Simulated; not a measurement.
Q: These are the eigenvalues of the occupied orbitals of an atom or ion with whole-number occupations (eV). All-electron calculation, non-relativistic Kohn-Sham, r2SCAN, spin-polarised, spherical densities, point nucleus; meta-GGA in the generalised Kohn-Sham scheme. Program: a radial shooting solver on a logarithmic mesh with Libxc functionals.

1s down: -140273.9
1s up: -140273.9
2s up: -25178.47
2s down: -25178.17
2p up: -24482.53
2p down: -24482.31
3s up: -6710.562
3s down: -6710.503
3p up: -6358.703
3p down: -6358.645
3d up: -5701.680
3d down: -5701.526
4s up: -1857.573
4s down: -1857.502
4p up: -1685.351
4p down: -1685.247
4d up: -1362.363
4d down: -1362.188
4f up: -909.3950
4f down: -909.2145
5s up: -441.4392
5s down: -441.0968
5p up: -367.2558
5p down: -366.9274
5d up: -233.3818
5d down: -233.0396
6s up: -71.0176
6s down: -67.9793
5f up: -66.0503
5f down: -65.4232
6p up: -48.1359
6p down: -44.5794
6d up: -13.4484
7s up: -7.0042
7s down: -5.2236
7p up: -2.8948

Which element is it, and in what charge state? The configuration may be excited. Open shells, if any, are filled with parallel spins first.

A: Z = 108, hassium, charge 0: Hs in [Rn] 5f14 6d5 7s2 7p1. The list shows which subshells hold electrons but not how many an open one holds; the 1s level, -5155 hartree, gives Z - s = 101.5 by -(Z - s)^2/2, which with screening narrows Z to a few neighbours, and the depths of the outer levels then fix element, charge and occupations together.

Timing: the calculation behind this took 0.5 s of wall time on one thread (processor not recorded).
